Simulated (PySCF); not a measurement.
This PySCF input asks for the NMR shieldings of SMILES [SiH3]CC[Se][SiH3], C₂H₁₀SeSi₂; the geometry comes from GFN2-xTB.

```python
import basis_set_exchange as bse
import numpy as np
from pyscf import gto, dft
from pyscf.prop import nmr

atoms = """
Si   -2.509983    0.126917    0.101014
C    -0.749765   -0.593725    0.226754
C     0.015584   -0.425765   -1.063549
Se    1.839030   -1.222240   -1.015723
Si    2.757308    0.113137    0.574107
H    -2.417125    1.550731   -0.226903
H    -3.172073   -0.051423    1.392239
H    -3.242788   -0.577507   -0.950754
H    -0.209688   -0.103221    1.040022
H    -0.804120   -1.654313    0.480202
H     0.149231    0.625530   -1.323100
H    -0.480388   -0.932388   -1.892171
H     2.397001   -0.360211    1.910351
H     4.193411    0.040433    0.355244
H     2.229952    1.460724    0.370354
"""
names = dict.fromkeys(["Si", "C", "Se", "H"], "pcSseg-1")
basis = {el: gto.basis.parse(bse.get_basis(n, elements=[el], fmt="nwchem")) for el, n in names.items()}
mol = gto.M(atom=atoms, basis=basis, charge=0, verbose=0)
mf = dft.RKS(mol, xc="PBE0")
mf.grids.level = 2
mf.grids.alignment = dft.numint.BLKSIZE   # the property module wants whole blocks of grid points
mf.conv_tol = 1e-9
mf.kernel()

calc = nmr.RKS(mf)   # GIAO
C = mf.mo_coeff
Co = C[:, mf.mo_occ > 0]
resp = mf.gen_response(singlet=True, hermi=2)
def vind(x):   # induced exchange potential for any number of trial vectors
    d = np.einsum("pi,xij,qj->xpq", C, 2 * x.reshape(-1, C.shape[1], Co.shape[1]), Co, optimize=True)
    return np.einsum("xpq,pi,qj->xij", resp(d - d.transpose(0, 2, 1)), C, Co, optimize=True).ravel()
mo1, _ = nmr.rhf.solve_mo1(calc, with_cphf=vind)
sigma = calc.kernel(mo1)
for i, s in enumerate(sigma):   # ppm
    print("%2d %-2s %9.2f" % (i, mol.atom_pure_symbol(i), np.trace(s) / 3))
```

**Question.** What does it print?

**Answer.** 
```
 0 Si    421.97
 1 C     169.41
 2 C     153.03
 3 Se   1924.00
 4 Si    408.69
 5 H      28.00
 6 H      27.76
 7 H      28.00
 8 H      30.57
 9 H      30.45
10 H      28.98
11 H      29.24
12 H      26.94
13 H      27.06
14 H      27.16
```

These numbers come from an equivalent density-fitted implementation of the same equations, which agrees with the script to about 0.01 ppm for H and up to a few tenths of a ppm for heavy atoms, so last digits may differ.

Relativistic effects, spin–orbit coupling among them, are left out; they matter for Se and for the light atoms bonded to it.

Size and cost of the density-fitted run: 173 basis functions, 44 s wall time on 1 thread of an Arm Neoverse N1, shared host; peak memory 0.77 GiB.
